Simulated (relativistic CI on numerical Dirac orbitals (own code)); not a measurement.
What each ingredient does to the levels of Lr⁵⁴⁺

Base calculation: Dirac-Coulomb-Breit CI, orbitals from a KLI potential per configuration, QED by a radiative potential, unscaled Slater integrals.

Configurations in the expansion (outside the closed core [Ar] 3d10): 4s²4p⁶4d¹⁰4f³, 4s²4p⁶4d⁹4f⁴, 4s²4p⁵4d¹⁰4f⁴, 4s²4p⁶4d¹⁰4f²5s, 4s²4p⁶4d¹⁰4f²5p, 4s²4p⁶4d¹⁰4f5s², 4s4p⁶4d¹⁰4f⁴, 4s²4p⁶4d⁹4f³5s, 4s²4p⁶4d¹⁰4f5s5p, 4s²4p⁶4d¹⁰4f²5d, 4s²4p⁶4d⁹4f²5s², 4s²4p⁶4d¹⁰4f²6s, 4s4p⁶4d¹⁰4f²5s². Levels of other configurations are missing.

Variants: (1) valence Slater integrals scaled by 0.9; (2) only the first 3 configurations; (3) only the first configuration. Shifts of the energy above 4s²4p⁶4d¹⁰4f³ ⁴I°9/2, in cm⁻¹, for the lowest level and the first level of each name with at least 55 % of one term (blank where a level changes its place among those of its configuration and J or its character, or is not in the variant):

| Level | Base | Δ(1) | Δ(2) | Δ(3) |
| --- | --- | --- | --- | --- |
| 4s²4p⁶4d¹⁰4f³ ⁴I°9/2 | 0 | 0 | 0 | 0 |
| 4s²4p⁶4d¹⁰4f³ ⁴I°11/2 | 207376 | +1762 | -21 | -369 |
| 4s²4p⁶4d¹⁰4f³ ²K°13/2 | 271466 | -4179 | -9 | +154 |
| 4s²4p⁶4d¹⁰4f³ ⁴F°5/2 | 274667 | -4423 | +8 | +2010 |
| 4s²4p⁶4d¹⁰4f³ ⁴G°7/2 | 312703 | -7600 | -1 | +2418 |
| 4s²4p⁶4d¹⁰4f³ ⁴D°1/2 | 334607 | -10299 | +76 | +2882 |
| 4s²4p⁶4d¹⁰4f³ ⁴I°13/2 | 444797 | -206 | -24 | -255 |
| 4s²4p⁶4d¹⁰4f³ ²H°11/2 | 494553 | -4512 | +1 | +1186 |
| 4s²4p⁶4d¹⁰4f³ ²D°5/2 | 530143 | -7346 | +67 | +1727 |
| 4s²4p⁶4d¹⁰4f³ ²P°1/2 | 549973 | -9298 | +114 | +1955 |
| 4s²4p⁶4d¹⁰4f³ ²I°13/2 | 554980 | -10680 | +50 | +993 |
| 4s²4p⁶4d¹⁰4f³ ²L°17/2 | 563243 | -11707 | -26 | +1569 |

At this charge energies of transitions that change n are usually good to better than 1 %, and those within a shell (Δn = 0) to a few per cent.

Ionisation energy from the two ground configurations alone: base 3129.42 eV. The NIST ASD value (theoretical) is 3060 eV. The gap of more than 2 % comes from missing correlation, or from a tabulated value that is itself an estimate.

LS names give the leading component of a level, which can be under half, so a name can repeat, a term be missing and a line seem to break the LS rules.

Time and hardware: 4 timed runs behind this needed 0.08 to 2.3 s of wall time each, on one thread (processor not recorded).
